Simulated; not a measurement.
The same silylene extrusion along the group F, Cl, Br.

Calculated with an electronic-structure code (gas phase, PBE0-D4/def2-TZVP geometries, no zero-point term in ΔE). CBS: MP2 limit from def2 TZ/QZ plus the TZ coupled-cluster correction, frozen cores. Small cases extrapolate CCSD(T) itself. Functionals use def2-TZVPP. B3LYP here is the variant with VWN-RPA as its local correlation; programs differ in this. For Br outer-core shells are correlated without core-valence functions, which leaves a few kJ/mol of doubt a bond. Scalar relativity is left out up to krypton. Each species was taken in one conformer, which may not be the lowest.

```csv
reaction,CCSD(T)/CBS(def2) (eV)
`C[SiH2][SiH2]F` → `C[SiH3]` + `F[SiH]`,2.00
`C[SiH2][SiH2]Cl` → `C[SiH3]` + `[SiH]Cl`,2.05
`C[SiH2][SiH2]Br` → `C[SiH3]` + `[SiH]Br`,?
```

Question: Fill in the missing values. (Estimate.)

Answer: the program gave: `C[SiH2][SiH2]Br` → `C[SiH3]` + `[SiH]Br`: +2.02 eV.

Largest T1 diagnostic: 0.015, for `F[SiH]`.

Extrapolated directly: `C[SiH2][SiH2]Cl` → `C[SiH3]` + `[SiH]Cl`.

Wall times of runs on species here: PBE0-D4/def2-TZVP vibrational analysis (6 runs), 3.7 s to 7.8 min each. They ran on 2 to 4 threads of AMD EPYC 7B13 or Arm Neoverse V2 (where recorded). Some shared hosts; development build.
